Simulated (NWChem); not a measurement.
```json
[
 {"": "A", "SMILES": "[OH][Ge][OH]", "formula": "GeH2O2, singlet", "geometry optimised at": "PBE0/def2-SVP"},
 {"": "B", "SMILES": "O[Si]O", "formula": "SiH2O2, singlet", "geometry optimised at": "PBE0/def2-SVP"},
 {"": "C", "SMILES": "[Br][Mg][Br]", "formula": "MgBr2", "geometry optimised at": "PBE0/def2-SVP"},
 {"": "D", "SMILES": "[OH][Sn][OH]", "formula": "SnH2O2, singlet", "geometry optimised at": "PBE0/def2-SVP"}
]
```

Task: Rank by static isotropic polarisability, lowest first, as NWChem gives it at B3LYP/def2-SVPD; def2 core potentials past Kr. Flexible species stand in one conformer each, which need not be the lowest.

Result: B (39.5 bohr³), A (42.0 bohr³), D (50.2 bohr³), C (68.4 bohr³)
